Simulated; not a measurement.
`C=C(F)C(F)(F)F` → `C=C(F)F` + `F[C]F`  (difluorocarbene loss)

Gas-phase electronic energies from the program, PBE0-D4/def2-TZVP geometries. CBS: MP2 limit from def2 TZ/QZ plus the TZ coupled-cluster correction, frozen cores. This one scheme is used for every species.

`C=C(F)C(F)(F)F`:

```xyz
9

C    -1.231    0.661   -0.317
C    -0.427   -0.339   -0.027
F    -0.846   -1.598    0.083
C     1.053   -0.238    0.224
F     1.737   -0.980   -0.652
F     1.474    1.021    0.117
F     1.361   -0.678    1.446
H    -2.286    0.487   -0.481
H    -0.837    1.663   -0.394
```

`C=C(F)F`:

Z-matrix (Å, degrees):
```
C
C 1 1.315
H 1 1.079 2 119.7
H 1 1.079 2 119.7 3 180.0
F 2 1.313 1 125.2 3 -180.0
F 2 1.313 1 125.2 3 0.0
```

`F[C]F`:

Cartesian coordinates in Å:
```
F 0.746 0.081 -0.749
C 0.255 -0.193 0.419
F -1.001 0.112 0.329
```

```csv
level,ΔE (eV)
HF/def2-TZVPP,2.53
HF/def2-QZVPP,2.52
```

(1) What does CCSD(T)/CBS give? (An estimate is asked.)

Largest T1 diagnostic among the species: 0.017.

## Answers

(1) Computed: +2.85 eV. The listed levels differ from it by -0.32, -0.33 eV.

The D4 term adds +0.12 eV with B3LYP and +0.07 eV with PBE0; it sums over pairs of atoms, weighted by their polarisabilities, and B3LYP, whose exchange is more repulsive, gets the larger term. Leaving LDA and LC-ωPBE aside and taking each functional with its dispersion term where it has one, the values, not all of them listed here, spread over 0.47 eV, from BLYP-D4 to r2SCAN0-D4. LDA lies +0.61 eV from PBE without D4.

B3LYP here is the variant with VWN-RPA as its local correlation; programs differ in this.

CCSD(T)/CBS has its own doubt, a few kJ/mol and more with outer-core shells, so smaller differences from it don't rank the levels.

Wall-clock times of runs on species here (3 to 9 atoms): LC-wPBE/def2-TZVPP single point, 0.86 s on 2 threads; r2SCAN0-D4/def2-TZVPP single point (3 runs), 1.1 to 3.7 s each on 2 to 4 threads; MP2/def2-QZVPP single point (2 runs), 14 to 20 s each on 2 to 4 threads; PBE0-D4/def2-TZVP vibrational analysis (3 runs), 4.8 s to 1.9 min each on 2 to 4 threads. The processor was AMD EPYC 7R13 (where recorded). Some hosts were shared with other jobs. The program was a development build.
